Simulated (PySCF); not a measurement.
Ligand exchange on a metal centre used in film growth or etching (W NH2-CH3). Isolated molecules, 0 K electronic values unless said otherwise. One relaxed conformer stands for each flexible species; it need not be the lowest.

Quantity: redistribution energy (mixed species minus the weighted end members), in kcal/mol.

Level 1: B3LYP/6-31G* (LANL2DZ on W) // r2SCAN-D4/def2-SVP (PySCF)
Level 2: B3LYP/LANL2DZ // r2SCAN-D4/def2-SVP (PySCF)
Level 3: PBE/6-31G* (LANL2DZ on W) // r2SCAN-D4/def2-SVP (PySCF)
Level 4: HF/6-31G* (LANL2DZ on W) // r2SCAN-D4/def2-SVP (PySCF)

```tsv
species	level 1	level 2	level 3	level 4
2 of 6 NH2 replaced by CH3: [W(NH2)4(CH3)2]	-7.09	-6.59	-5.46	-12.6
5 of 6 NH2 replaced by CH3: [W(NH2)(CH3)5]	2.29	2.80	2.84	0.52
4 of 6 NH2 replaced by CH3: [W(NH2)2(CH3)4]	-1.80	-0.04	-0.59	-5.81
```
